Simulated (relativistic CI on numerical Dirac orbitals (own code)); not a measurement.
# Electric-dipole transitions in Og XCI

These numbers are calculated, not measured: Dirac-Coulomb-Breit CI, separate exchange-only KLI orbitals for each configuration, a model potential for QED, unscaled Slater integrals (own radial code, finite nucleus).

CI space (outside the closed core [Ne] 3s2): 3p⁶3d¹⁰, 3p⁶3d⁹4s, 3p⁶3d⁹4p, 3p⁶3d⁹4d, 3p⁶3d⁸4s², 3p⁵3d¹⁰4s, 3p⁶3d⁹4f, 3p⁶3d⁸4s4p, 3p⁵3d¹⁰4p, 3p⁶3d⁸4s4d, 3p⁶3d⁸4p², 3p⁶3d⁹5s, 3p⁵3d⁹4s², 3p⁵3d¹⁰4d, 3p⁶3d⁹5p, 3p⁶3d⁸4p4d. Levels of other configurations are missing.

| λ vac (nm) | Lower | Upper | A (s⁻¹) | gf | Branching (%) |
| --- | --- | --- | --- | --- | --- |
| 0.16119 | 3p⁶3d¹⁰ ¹S0 [1] | 3p⁵3d¹⁰4d ¹P°1 [69] | 1.12e+15 | 1.31e+00 | 98.5 |
| 0.17009 | 3p⁶3d¹⁰ ¹S0 [1] | 3p⁶3d⁹4f ¹P°1 [59] | 3.15e+15 | 4.09e+00 | 99.9 |
| 0.18308 | 3p⁶3d¹⁰ ¹S0 [1] | 3p⁶3d⁹4f ¹P°1 [46] | 2.98e+15 | 4.49e+00 | 100.0 |
| 0.22196 | 3p⁶3d⁹4s ³D3 [2] | 3p⁵3d⁹4s² ³F°4 [134] | 2.47e+14 | 1.64e+00 | 98.6 |
| 0.53237 | 3p⁶3d⁹4p ³F°4 [14] | 3p⁶3d⁹5s ³D3 [72] | 8.40e+13 | 2.50e+00 | 50.3 |
| 0.73954 | 3p⁶3d⁹4p ³P°2 [4] | 3p⁶3d⁹4d ³F3 [21] | 2.57e+13 | 1.47e+00 | 43.9 |
| 0.74014 | 3p⁶3d⁹4p ³F°3 [5] | 3p⁶3d⁹4d ³F3 [21] | 3.27e+13 | 1.88e+00 | 55.9 |
| 0.74058 | 3p⁶3d⁹4p ³P°2 [4] | 3p⁶3d⁹4d ³D2 [20] | 4.64e+13 | 1.91e+00 | 75.2 |
| 0.74321 | 3p⁵3d¹⁰4p ³D2 [13] | 3p⁵3d¹⁰4d ³F°3 [65] | 5.71e+13 | 3.31e+00 | 78.2 |
| 0.74329 | 3p⁶3d⁹4p ³F°2 [8] | 3p⁶3d⁹4d ³G3 [40] | 5.76e+13 | 3.34e+00 | 99.8 |
| 0.74389 | 3p⁶3d⁹4p ³F°3 [5] | 3p⁶3d⁹4d ³G4 [19] | 5.72e+13 | 4.27e+00 | 99.8 |
| 0.74403 | 3p⁶3d⁹4p ³P°2 [4] | 3p⁶3d⁹4d ³P1 [18] | 6.49e+13 | 1.62e+00 | 99.8 |
| 0.77962 | 3p⁶3d⁹4s ³D3 [2] | 3p⁶3d⁹4p ³D°3 [17] | 2.89e+13 | 1.84e+00 | 55.9 |
| 0.78189 | 3p⁶3d⁹4s ¹D2 [3] | 3p⁶3d⁹4p ³D°3 [17] | 2.28e+13 | 1.46e+00 | 44.0 |
| 0.78230 | 3p⁶3d⁹4s ¹D2 [3] | 3p⁶3d⁹4p ¹P°1 [16] | 5.78e+13 | 1.59e+00 | 42.0 |
| 0.78370 | 3p⁵3d¹⁰4s ³P°2 [10] | 3p⁵3d¹⁰4p ³D3 [52] | 5.04e+13 | 3.25e+00 | 76.4 |
| 0.78393 | 3p⁶3d⁹4s ¹D2 [3] | 3p⁶3d⁹4p ¹D°2 [15] | 4.11e+13 | 1.89e+00 | 74.6 |
| 0.78442 | 3p⁶3d⁹4s ³D2 [7] | 3p⁶3d⁹4p ³F°3 [29] | 5.11e+13 | 3.30e+00 | 100.0 |
| 0.78470 | 3p⁶3d⁹4s ³D3 [2] | 3p⁶3d⁹4p ³F°4 [14] | 5.09e+13 | 4.23e+00 | 100.0 |
| 2.3371 | 3p⁶3d⁹4p ³F°4 [14] | 3p⁶3d⁹4d ³G5 [23] | 2.73e+12 | 2.46e+00 | 97.8 |

Terms are leading LS components. Brackets give the number of a level in order of energy, since labels repeat. The list gives strong lines, with weight on those to low levels, without lines whose two gauges differ by over a factor of 2.5, among the lowest 200 of 839 levels, so that lines to higher ones, which can be the strongest, are missing. Levels whose partners in the same complex of configurations lie outside the list can be far off, and so can their lines. Rates are taken at the computed energies, electric ones in the length gauge.

At this charge energies of transitions that change n are usually good to better than 1 %, and those within a shell (Δn = 0) to a few per cent.

LS names give the leading component of a level, which can be under half, so a name can repeat, a term be missing and a line seem to break the LS rules.

Run time: the calculation behind this took 1.8 s of wall time on one thread (processor not recorded).
